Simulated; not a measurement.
Reactions of CH₆AlBO, SMILES `C[BH][AlH][OH]`.

Gas-phase electronic energies from the program, PBE0-D4/def2-TZVP geometries. CCSD(T)/CBS is the MP2 limit (def2-TZVPP, def2-QZVPP) plus CCSD(T) − MP2 in def2-TZVPP, frozen cores. This one scheme is used for every species. Functionals use def2-TZVPP. def2 core potentials past Kr. For In, Se outer-core shells are correlated without core-valence functions, which leaves a few kJ/mol of doubt a bond. Scalar relativity is left out up to krypton. Each species was taken in one conformer, which may not be the lowest. Close contacts that the SMILES don't draw, and that count in the energies: S···B 2.15 Å in `CBCS`.

```tsv
reaction	CCSD(T)/CBS(def2) (kJ/mol)
`C[BH][AlH][OH]` + `C=CF` → `C=[C](F)[AlH][OH]` + `BC`	-40
`C[BH][AlH][OH]` + `N=CCS` → `N=[CH][AlH][OH]` + `CBCS`	-71
`C[BH][AlH][OH]` + `NC=[Se]` → `CBNC=[Se]` + `[OH][AlH2]`	-157
`C[BH][AlH][OH]` + `C=NO` → `C=NBC` + `[OH][AlH][OH]`	-459
`C[BH][AlH][OH]` + H₂ → `[OH][AlH2]` + `BC`	-51
`C[BH][AlH][OH]` + `C[SiH2]BO` → `C[BH][AlH][SiH2]C` + `OBO`	?
`C[BH][AlH][OH]` + `C=CB(N)[SiH2]F` → `C[BH][Al]([OH])[F]` + `C=CB(N)[SiH3]`	?
`C[BH][AlH][OH]` + `C=C[O][InH2]` → `C[BH][InH2]` + `C=C[O][AlH][OH]`	?
`C[BH][AlH][OH]` + `BS` → `BSBC` + `[OH][AlH2]`	-106
`C[BH][AlH][OH]` + acetic acid → `CBOC(C)=O` + `[OH][AlH2]`	-149
```

**Question.** Fill in the missing values. (Best estimate.)

**Answer.** Computed: `C[BH][AlH][OH]` + `C[SiH2]BO` → `C[BH][AlH][SiH2]C` + `OBO`: -23.5 kJ/mol; `C[BH][AlH][OH]` + `C=CB(N)[SiH2]F` → `C[BH][Al]([OH])[F]` + `C=CB(N)[SiH3]`: -76.7 kJ/mol; `C[BH][AlH][OH]` + `C=C[O][InH2]` → `C[BH][InH2]` + `C=C[O][AlH][OH]`: -106.3 kJ/mol.

Largest T1 diagnostic: 0.017, for `CBNC=[Se]`.

Wall times of runs on species here (2 to 15 atoms): PBE0-D4/def2-TZVPP single point (27 runs), 0.05 to 6.5 s each on 2 to 4 threads; PBE0-D4/def2-TZVP vibrational analysis (22 runs), 0.15 s to 7.5 min each on 2 to 4 threads, plus one NVIDIA H100 GPU for one of the runs. They ran on various AMD EPYC, Arm Neoverse and Intel Xeon processors (where recorded). Some hosts and some GPUs were shared, and the program was a development build.
